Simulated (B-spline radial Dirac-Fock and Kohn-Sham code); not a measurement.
**2p1/2 emission of Cf⁷⁺**

System: californium as Cf⁷⁺, configuration [Rn] 5f5.

Input of the calculation (task.json; shells as n, l, electrons):

```json
{"items": [{
  "Z": 98,
  "q": 7,
  "cfg": [[1, 0, 2], [2, 0, 2], [2, 1, 6], [3, 0, 2], [3, 1, 6], [3, 2, 10], [4, 0, 2], [4, 1, 6], [4, 2, 10], [4, 3, 14], [5, 0, 2], [5, 1, 6], [5, 2, 10], [5, 3, 5], [6, 0, 2], [6, 1, 6]],
  "A": 251,
  "rrms": 5.8435,
  "do": ["binding", "quiet", "decay"],
  "holes": ["K", "L1", "L2", "L3", "M1", "M2", "M3", "M4", "M5", "N1", "N2", "N3", "N4", "N5", "N6", "N7"]
}]}
```

Launch: `python xray_run.py task.json out`

The computed values come from a B-spline atomic structure program: one-electron (LDA, Dirac) transition rates at Dirac-Fock energies.

```
 line  multipole  energy (eV)  rate (s⁻¹)  share (%)
L2-M1         E1      18336.9    1.87e+14       2.12
L2-M3         E2      19979.3    1.08e+13      0.122
L2-M4         E1      20619.6    6.62e+15       74.9
L2-N1         E1      23285.2    5.25e+13      0.594
L2-N3         E2      23809.5    3.41e+12     0.0386
L2-N4         E1      24110.5    1.57e+15       17.8
L2-N6         E2      24568.5    1.16e+13      0.132
L2-O1         E1      24687.1    1.46e+13      0.165
L2-O4         E1      24973.1    3.52e+14       3.98
L2-P1         E1      25066.1    3.55e+12     0.0401
```

The listed lines hold 99.9 % of the radiative rate. The radiative width is 5.82 eV in the length form and 5.97 eV in the velocity form; the two differ because the transition energies are not eigenvalue differences of the potential that gave the orbitals.
